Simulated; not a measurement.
The numbers below are computed, except where a source is named.
Neutral actinium, 89 electrons, occupied as [Rn] 6d(up 0.625, down 0.375) 7s2 (fractional occupations, a model configuration).

Level of theory: non-relativistic Kohn-Sham, PBE, spin-polarised, spherical densities, point nucleus; relativity is left out, which matters for an element this heavy (a radial shooting solver on a logarithmic mesh with Libxc functionals).

Energy parts (eV):
total: -645620.38
kinetic: 645485.25
electron-nucleus: -1531940.60
Hartree: 252056.11
exchange-correlation: -11221.15

Orbitals (lengths in bohr, moments of r in powers of bohr; <r^-3> diverges for s and p1/2):
orbital   occ.  eigenvalue (eV)  <r^-3>      <r^2>
1s up        1        -93749.84       -  0.0003858
1s down      1        -93749.84       -  0.0003858
2s up        1        -16133.78       -   0.005942
2s down      1        -16133.78       -   0.005942
2p up        3        -15589.09   25360   0.004367
2p down      3        -15589.09   25360   0.004367
3s up        1        -4010.496       -    0.03601
3s down      1        -4010.494       -    0.03601
3p up        3        -3746.307    5692    0.03292
3p down      3        -3746.306    5692    0.03292
3d up        5        -3252.922    1031    0.02500
3d down      5        -3252.919    1031    0.02500
4s up        1        -985.2572       -     0.1643
4s down      1        -985.2548       -     0.1643
4p up        3        -865.0696    1439     0.1656
4p down      3        -865.0670    1439     0.1656
4d up        5        -641.6043   237.4     0.1664
4d down      5        -641.6010   237.4     0.1664
4f up        7        -333.8200   59.28     0.1622
4f down      7        -333.8165   59.29     0.1622
5s up        1        -210.1188       -     0.7184
5s down      1        -210.1093       -     0.7185
5p up        3        -165.1548   324.6     0.7930
5p down      3        -165.1461   324.5     0.7930
5d up        5         -87.6623   43.32      1.027
5d down      5         -87.6543   43.32      1.026
6s up        1         -32.4558       -      3.615
6s down      1         -32.3824       -      3.608
6p up        3         -20.2129   51.62      4.636
6p down      3         -20.1165   51.82      4.627
6d up    0.625          -3.7022   3.460      11.66
6d down  0.375          -3.5864   3.445      11.79
7s up        1          -3.3523       -      26.56
7s down      1          -3.2899       -      26.86

The highest occupied level is 7s down at -3.290 eV. Virial ratio -V/T = 2.00021. The electron density at the nucleus is 5.083e+05 e/bohr^3. Spin moment in Bohr magnetons: 0.25.

Timing: the run behind this took 0.23 s on one thread (processor not recorded).
